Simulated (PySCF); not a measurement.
**Shieldings and the share of exact exchange**

Molecule: `B/C=C\Br`, C$_{2}$H$_{4}$BBr.

Geometry:
```tsv
atom	x (Å)	y (Å)	z (Å)
B1	-1.334	0.135	0.053
C2	0.040	-0.563	0.112
C3	1.246	0.000	-0.093
Br4	1.574	1.793	-0.512
H5	-2.335	-0.490	0.311
H6	-1.420	1.300	-0.249
H7	0.099	-1.633	0.347
H8	2.183	-0.563	-0.031
```

GIAO shieldings (ppm, equivalent atoms averaged) in PySCF 2.14 on the PBE0-D3(BJ)/def2-SVP geometry, basis pcSseg-2, gas phase, non-relativistic:

```tsv
functional	exact exchange (%)	σ(B1)	σ(C3)	σ(C2)	σ(Br4)
BLYP	0	22.0	-2.3	24.6	1828.8
BP86	0	24.3	3.0	29.6	1861.0
PBE	0	22.4	3.0	29.0	1864.7
B3LYP	20	25.8	2.2	29.3	1933.0
PBE0	25	27.8	8.6	34.9	1991.8
BHandHLYP	50	32.7	9.4	36.0	2063.6
HF	100	47.5	22.9	48.8	2243.8
```

Task: Fit each shielding as a line in the percentage of exact exchange.

Result: σ(B1) = 22.2 + 0.24 x (rms 1.2 ppm); σ(C3) = 0.8 + 0.21 x (rms 2.3 ppm); σ(C2) = 27.4 + 0.21 x (rms 2.0 ppm); σ(Br4) = 1859.5 + 3.95 x (rms 18.1 ppm). The functionals also differ in their semilocal parts, which the line can't hold; Hartree–Fock has no correlation at all.

Task: What does the line predict for mPW1PW91 (25 %), and what does the run give?

Result: σ(B1): 28.2 predicted, 28.5 computed; σ(C3): 6.0 predicted, 7.7 computed; σ(C2): 32.6 predicted, 34.4 computed; σ(Br4): 1958.2 predicted, 1985.4 computed ppm.

Run times: 8 timed runs behind this (inputs of 8 atoms) needed 24 to 34 s of wall time each (median 29 s), on one thread of Arm Neoverse V1. Among them: HF/pcSseg-2 NMR shielding, 24 s; BHandHLYP/pcSseg-2 NMR shielding, 27 s; PBE0/pcSseg-2 NMR shielding, 32 s; BLYP/pcSseg-2 NMR shielding, 34 s. The times give a sense of scale, and aren't a controlled comparison. The hosts were shared with other jobs, which can slow a run.
